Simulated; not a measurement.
A set of 12 reactions (group exchange), with CCSD(T)/CBS values in kJ/mol:

```tsv
reaction	ΔE
`C[Se][Al]([Cl])[Cl]` + `[OH][GeH3]` → `C[Se][GeH2][OH]` + `[Cl][AlH][Cl]`	46.1
`[CH3][GeH2][AlH][C]#N` + `COC=O` → `[CH3][GeH2][O]C=O` + `[CH3][AlH][C]#N`	-108.0
`B[O][AlH][CH2]S` + BH₃ → `B[O][AlH][BH2]` + CH₃SH	26.7
`CB(N)O` + `C[SiH2]C#N` → `CB(N)[SiH2]C#N` + CH₃OH	226.4
`[F][GeH]([F])[F]` + GeH₄ → `[F][GeH]([F])[GeH3]` + H–F	35.4
`C[N](C)[In]([NH2])[OH]` + `C=C(F)Cl` → `C[N](C)[In]([NH2])[Cl]` + `C=C(O)F`	-115.0
`CSC[SiH2]O` + `OF` → `O[SiH2]O` + `CSCF`	-451.5
`C[O][SnH2][S]C` + `CCCCl` → `C[S][SnH2][CH3]` + `COCCCl`	68.0
`[BH2][GaH][O]CC` + `CCF` → `[BH2][GaH][CH2]CF` + `CCO`	75.7
`B[SiH2][AsH]C` + `[OH][GeH3]` → `[BH2][GeH2][OH]` + `C[AsH][SiH3]`	-7.3
`N[SiH2]NCO` + `BC(C)(F)Cl` → `BC(F)(Cl)[SiH2]N` + `CNCO`	124.1
`[OH][AlH][CH2]O[SiH3]` + `C=COC=C` → `C=C[O][AlH][OH]` + `C=CCO[SiH3]`	-189.8
```

Program: an electronic-structure code. Geometries: PBE0-D4/def2-TZVP. ΔE: electronic, gas phase. CBS: MP2 limit from def2 TZ/QZ plus the TZ coupled-cluster correction, frozen cores. This one scheme is used for every species. DFT in def2-TZVPP. B3LYP here is the variant with VWN-RPA as its local correlation; programs differ in this. Elements past krypton have def2 core potentials. For As, Ga, Ge, In, Se, Sn outer-core shells are correlated without core-valence functions, which leaves a few kJ/mol of doubt a bond. Scalar relativity is left out up to krypton. Each species was taken in one conformer, which may not be the lowest. Close contacts that the SMILES don't draw, and that count in the energies: Cl···B 2.08 Å in `BC(C)(F)Cl`; Cl···B 2.10 Å in `BC(F)(Cl)[SiH2]N`.

Give the mean, mean absolute and largest difference (level minus CCSD(T)/CBS, kJ/mol) for: PBE-D4, r2SCAN-D4, B3LYP-D4, ωB97M-V, B2PLYP, r2SCAN, B3LYP, HF/def2-TZVPP, MP2/def2-TZVPP, CCSD/def2-TZVPP, HF/def2-QZVPP, MP2/def2-QZVPP, SCS-MP2/def2-QZVPP, HF/CBS(def2). (Best estimate.)

The calculation gave: 
```
             level  mean  mean absolute  largest
            PBE-D4   2.7           11.9     36.3
         r2SCAN-D4   2.4            4.5     13.8
          B3LYP-D4   0.9            4.6     12.1
           ωB97M-V   0.4            4.8    -10.2
            B2PLYP   0.4            3.5     11.2
            r2SCAN   2.2            4.6     13.2
             B3LYP  -0.2            4.2      8.5
     HF/def2-TZVPP  -5.4           16.5    -49.6
    MP2/def2-TZVPP   0.1            5.5    -14.0
   CCSD/def2-TZVPP  -1.2            3.7     11.3
     HF/def2-QZVPP  -5.1           17.1    -52.8
    MP2/def2-QZVPP   0.0            5.8    -18.4
SCS-MP2/def2-QZVPP   0.4            5.5    -13.1
      HF/CBS(def2)  -5.0           17.2    -53.2
```

The largest T1 diagnostic in the set is 0.015, for `COC=O` (customary mark 0.02).

CCSD(T)/CBS is a level of theory with its own doubt, and the functionals carry their triple-zeta basis error, so these figures describe this set and don't rank the functionals.

Wall times of runs on species here (2 to 15 atoms): PBE-D4/def2-TZVPP single point (47 runs), 0.2 to 7.5 s each on 2 to 4 threads, plus one NVIDIA H100 GPU for 5 of the runs; B3LYP-D4/def2-TZVPP single point (47 runs), 0.25 to 8.5 s each on 2 to 4 threads, plus one NVIDIA H100 GPU for 5 of the runs; B97M-V/def2-TZVPP single point (34 runs), 0.45 to 14 s each on 2 to 4 threads, plus one NVIDIA H100 GPU for one of the runs; CCSD(T)/def2-QZVPP single point (10 runs), 0.75 to 87 s each on 2 to 4 threads, plus one NVIDIA H100 GPU for 2 of the runs; PBE0-D4/def2-TZVP relaxation (47 runs), 0.76 s to 3.8 min each on 2 to 4 threads, plus one NVIDIA H100 GPU for 6 of the runs; PBE0-D4/def2-TZVP vibrational analysis (34 runs), 1.2 s to 3.5 min each on 2 to 4 threads, plus one NVIDIA H100 GPU for 2 of the runs. They ran on various AMD EPYC, Arm Neoverse and Intel Xeon processors (where recorded). Some hosts and some GPUs were shared, and the program was a development build.
